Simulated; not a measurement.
Relaxation of C2H8NSi (charge +1) (drawn as [CH2+][Si@@H](C)N). Method: PBE-D3(BJ)/def2-TZVP, restricted as run.

Input:
```yaml
crystal:
  periodic: [false, false, false]
  atoms:
    - { symbol: N, position_ang: [0.5591, 1.7575, 0.0738] }
    - { symbol: C, position_ang: [1.5463, -1.0259, -0.2043] }
    - { symbol: C, position_ang: [-1.386, -0.497, 0.3329] }
    - { symbol: Si, position_ang: [0.1467, 0.1255, -0.5329] }
    - { symbol: H, position_ang: [0.6643, 1.678, 1.1099] }
    - { symbol: H, position_ang: [-0.274, 2.3632, -0.0992] }
    - { symbol: H, position_ang: [2.4401, -0.6658, 0.2929] }
    - { symbol: H, position_ang: [1.4741, -2.0651, -0.5052] }
    - { symbol: H, position_ang: [-1.6396, -1.5083, -0.0461] }
    - { symbol: H, position_ang: [-1.1991, -0.5472, 1.4253] }
    - { symbol: H, position_ang: [-2.2295, 0.1952, 0.1334] }
    - { symbol: H, position_ang: [-0.1026, 0.1899, -1.9803] }
basis:
  gaussian: { orbitals: def2-TZVP }
hamiltonian:
  xc: pbe
  dispersion: d3bj
total_charge: 1
magnetization:
  spin_polarized: false
relax:
  f_tol: 0.004
  max_steps: 150
  escape_saddle: false
```

Output:

```
[...]
the calculation of the forces begins
reference -11558.33146221 eV, -424.7608467179 hartree; 20, 20 occupied and 158, 158 virtual orbitals, 1119 factors
relax step  28: F+E_penalty+E_count = -11558.56937390 eV  Δ(F+E_penalty+E_count) = -4.228e-5 eV  max|allowed force component| = 6.463e-3 eV/Å  Δτ_max = 0.0083 Å  (33 SCF iters, accepted)
these checks for a lower state are left out or cut short: starts, cluster_reference, orbital_swaps, neighbouring_geometries, increment
integrals: 0.08 GiB planned
1119 factors; their error is unknown
mean field: 0.65 GiB planned
mean field -11558.33148284 eV, -424.7608474757 hartree, gradient 1.5e-5 eV, S^2 0.000000; 0 other end points of the search recorded, 0 dependent functions left out
the calculation of the forces begins
reference -11558.33152364 eV, -424.7608489753 hartree; 20, 20 occupied and 158, 158 virtual orbitals, 1119 factors
relax step  29: F+E_penalty+E_count = -11558.56941056 eV  Δ(F+E_penalty+E_count) = -3.667e-5 eV  max|allowed force component| = 5.031e-3 eV/Å  Δτ_max = 0.0095 Å  (33 SCF iters, accepted)
these checks for a lower state are left out or cut short: starts, cluster_reference, orbital_swaps, neighbouring_geometries, increment
integrals: 0.08 GiB planned
1119 factors; their error is unknown
mean field: 0.65 GiB planned
mean field -11558.33159371 eV, -424.7608515501 hartree, gradient 1.5e-5 eV, S^2 0.000000; 0 other end points of the search recorded, 0 dependent functions left out
the calculation of the forces begins
reference -11558.33163452 eV, -424.7608530499 hartree; 20, 20 occupied and 158, 158 virtual orbitals, 1119 factors
relax step  30: F+E_penalty+E_count = -11558.56946081 eV  Δ(F+E_penalty+E_count) = -5.025e-5 eV  max|allowed force component| = 6.855e-3 eV/Å  Δτ_max = 0.0219 Å  (31 SCF iters, accepted)
these checks for a lower state are left out or cut short: starts, cluster_reference, orbital_swaps, neighbouring_geometries, increment
integrals: 0.08 GiB planned
1119 factors; their error is unknown
mean field: 0.65 GiB planned
mean field evaluation 256: about -11558.3317 eV, gradient 1.5e-5 eV
mean field -11558.33166600 eV, -424.7608542070 hartree, gradient 1.5e-5 eV, S^2 0.000000; 0 other end points of the search recorded, 0 dependent functions left out
the calculation of the forces begins
reference -11558.33170682 eV, -424.7608557072 hartree; 20, 20 occupied and 158, 158 virtual orbitals, 1119 factors
relax step  31: F+E_penalty+E_count = -11558.56949285 eV  Δ(F+E_penalty+E_count) = -3.203e-5 eV  max|allowed force component| = 7.902e-3 eV/Å  Δτ_max = 0.0170 Å  (32 SCF iters, accepted)
these checks for a lower state are left out or cut short: starts, cluster_reference, orbital_swaps, neighbouring_geometries, increment
integrals: 0.08 GiB planned
1119 factors; their error is unknown
mean field: 0.65 GiB planned
mean field -11558.33174928 eV, -424.7608572676 hartree, gradient 1.5e-5 eV, S^2 0.000000; 0 other end points of the search recorded, 0 dependent functions left out
the calculation of the forces begins
reference -11558.33179013 eV, -424.7608587687 hartree; 20, 20 occupied and 158, 158 virtual orbitals, 1119 factors
relax step  32: F+E_penalty+E_count = -11558.56951448 eV  Δ(F+E_penalty+E_count) = -2.163e-5 eV  max|allowed force component| = 1.671e-2 eV/Å  Δτ_max = 0.0219 Å  (32 SCF iters, accepted)
these checks for a lower state are left out or cut short: starts, cluster_reference, orbital_swaps, neighbouring_geometries, increment
integrals: 0.08 GiB planned
1119 factors; their error is unknown
mean field: 0.65 GiB planned
mean field -11558.33180466 eV, -424.7608593024 hartree, gradient 1.5e-5 eV, S^2 0.000000; 0 other end points of the search recorded, 0 dependent functions left out
the calculation of the forces begins
reference -11558.33184552 eV, -424.7608608041 hartree; 20, 20 occupied and 158, 158 virtual orbitals, 1119 factors
relax step  33: F+E_penalty+E_count = -11558.56952788 eV  Δ(F+E_penalty+E_count) = -1.340e-5 eV  max|allowed force component| = 1.741e-2 eV/Å  Δτ_max = 0.0112 Å  (32 SCF iters, accepted)
these checks for a lower state are left out or cut short: starts, cluster_reference, orbital_swaps, neighbouring_geometries, increment
integrals: 0.08 GiB planned
1119 factors; their error is unknown
mean field: 0.65 GiB planned
mean field -11558.33179176 eV, -424.7608588286 hartree, gradient 1.5e-5 eV, S^2 0.000000; 0 other end points of the search recorded, 0 dependent functions left out
the calculation of the forces begins
reference -11558.33183262 eV, -424.7608603301 hartree; 20, 20 occupied and 158, 158 virtual orbitals, 1119 factors
relax step  34: F+E_penalty+E_count = -11558.56953921 eV  Δ(F+E_penalty+E_count) = -1.133e-5 eV  max|allowed force component| = 1.305e-2 eV/Å  Δτ_max = 0.0058 Å  (32 SCF iters, accepted)
these checks for a lower state are left out or cut short: starts, cluster_reference, orbital_swaps, neighbouring_geometries, increment
integrals: 0.08 GiB planned
1119 factors; their error is unknown
mean field: 0.65 GiB planned
mean field -11558.33177835 eV, -424.7608583358 hartree, gradient 1.5e-5 eV, S^2 0.000000; 0 other end points of the search recorded, 0 dependent functions left out
the calculation of the forces begins
reference -11558.33181920 eV, -424.7608598370 hartree; 20, 20 occupied and 158, 158 virtual orbitals, 1119 factors
relax step  35: F+E_penalty+E_count = -11558.56954173 eV  Δ(F+E_penalty+E_count) = -2.521e-6 eV  max|allowed force component| = 6.184e-3 eV/Å  Δτ_max = 0.0050 Å  (33 SCF iters, accepted)
these checks for a lower state are left out or cut short: starts, cluster_reference, orbital_swaps, neighbouring_geometries, increment
integrals: 0.08 GiB planned
1119 factors; their error is unknown
mean field: 0.65 GiB planned
mean field evaluation 288: about -11558.3318 eV, gradient 1.9e-4 eV
mean field -11558.33178609 eV, -424.7608586202 hartree, gradient 1.5e-5 eV, S^2 0.000000; 0 other end points of the search recorded, 0 dependent functions left out
the calculation of the forces begins
reference -11558.33182694 eV, -424.7608601215 hartree; 20, 20 occupied and 158, 158 virtual orbitals, 1119 factors
relax step  36: F+E_penalty+E_count = -11558.56954352 eV  Δ(F+E_penalty+E_count) = -1.791e-6 eV  max|allowed force component| = 4.618e-3 eV/Å  Δτ_max = 0.0023 Å  (34 SCF iters, accepted)
these checks for a lower state are left out or cut short: starts, cluster_reference, orbital_swaps, neighbouring_geometries, increment
integrals: 0.08 GiB planned
1119 factors; their error is unknown
mean field: 0.65 GiB planned
mean field -11558.33179008 eV, -424.7608587668 hartree, gradient 1.5e-5 eV, S^2 0.000000; 0 other end points of the search recorded, 0 dependent functions left out
the calculation of the forces begins
reference -11558.33183094 eV, -424.7608602682 hartree; 20, 20 occupied and 158, 158 virtual orbitals, 1119 factors
relax step  37: F+E_penalty+E_count = -11558.56954390 eV  Δ(F+E_penalty+E_count) = -3.787e-7 eV  max|allowed force component| = 2.641e-3 eV/Å  Δτ_max = 0.0014 Å  (34 SCF iters, accepted)
integrals: 0.08 GiB planned
1119 factors; their error is unknown
mean field: 0.65 GiB planned
mean field evaluation 320: about -11558.3318 eV, gradient 1.3e-3 eV
mean field -11558.33179008 eV, -424.7608587668 hartree, gradient 1.5e-5 eV, S^2 0.000000; 1 other end points of the search recorded, 0 dependent functions left out
the calculation of the forces begins
reference -11558.33183094 eV, -424.7608602682 hartree; 20, 20 occupied and 158, 158 virtual orbitals, 1119 factors
Total energy: -11558.56958475 eV, -424.7695975598 hartree
Atom 0 at     0.876580     2.217711    -0.070432 Å, force    -0.000645    -0.002583    -0.000454 eV/Å
Atom 1 at     0.386915    -0.814254     0.071223 Å, force    -0.000200    -0.000720    -0.000212 eV/Å
Atom 2 at    -0.951702    -1.518040     0.402441 Å, force     0.000802     0.000555    -0.000001 eV/Å
Atom 3 at     0.111310     0.857791    -0.636052 Å, force     0.000725     0.002641     0.000342 eV/Å
Atom 4 at     1.564117     2.219707     0.683202 Å, force     0.000034     0.000456    -0.000028 eV/Å
Atom 5 at     0.713653     3.149670    -0.453713 Å, force    -0.000160    -0.000029     0.000008 eV/Å
Atom 6 at     1.045335    -0.730663     0.950153 Å, force     0.000024     0.000104     0.000032 eV/Å
Atom 7 at     0.947094    -1.388712    -0.690096 Å, force    -0.000209     0.000045     0.000238 eV/Å
Atom 8 at    -0.738302    -2.537725     0.747541 Å, force    -0.000038    -0.000219     0.000165 eV/Å
Atom 9 at    -1.500212    -1.000875     1.200185 Å, force    -0.000222    -0.000041     0.000088 eV/Å
Atom 10 at    -1.605742    -1.597210    -0.476671 Å, force    -0.000137    -0.000107    -0.000264 eV/Å
Atom 11 at    -0.849245     1.142600    -1.727581 Å, force     0.000027    -0.000103     0.000085 eV/Å
Dipole moment:     0.222521     0.456974    -0.085352 e Å
```

Vibrations at the relaxed geometry, end of the output:

```
Atom 4 at     1.564117     2.219707     0.683202 Å, force     0.000057     0.000446    -0.000050 eV/Å
Atom 5 at     0.713653     3.149669    -0.453713 Å, force    -0.000158    -0.000023     0.000006 eV/Å
Atom 6 at     1.045335    -0.730663     0.950152 Å, force     0.000028     0.000168    -0.000007 eV/Å
Atom 7 at     0.947094    -1.388712    -0.690095 Å, force    -0.000192     0.000053     0.000231 eV/Å
Atom 8 at    -0.738302    -2.537725     0.747541 Å, force    -0.000053    -0.000221     0.000187 eV/Å
Atom 9 at    -1.500212    -1.000875     1.200185 Å, force    -0.000242    -0.000090     0.000106 eV/Å
Atom 10 at    -1.605742    -1.597210    -0.476671 Å, force    -0.000114    -0.000049    -0.000255 eV/Å
Atom 11 at    -0.849245     1.142600    -1.727581 Å, force     0.000042    -0.000085     0.000055 eV/Å
Dipole moment:     0.222520     0.456977    -0.085351 e Å
Vibrations: 35.80 154.08 171.79 262.02 414.71 596.66 617.35 651.16 663.95 738.70 882.16 944.20 948.15 978.50 1001.91 1196.50 1212.83 1364.15 1372.89 1444.36 1449.42 1533.65 2250.22 2954.17 2990.65 3020.03 3066.12 3072.99 3452.10 3540.23 cm⁻¹, zero-point energy 2.664509 eV
```

Outcome: it rearranges (lost C3–Si4; formed C2–C3), SMILES CC[SiH]=[NH2+]; minimum. Bonds are judged by distance (1.2 times the sum of covalent radii, 1.32 for bridging hydrogen, 1.5 where pieces are held stiffly; atoms across a flat four-ring of two O, N, S or halogen bridges, and doubly bridged s-block atoms, are not joined). Atom labels in these lines count from 1, the log counts from 0.
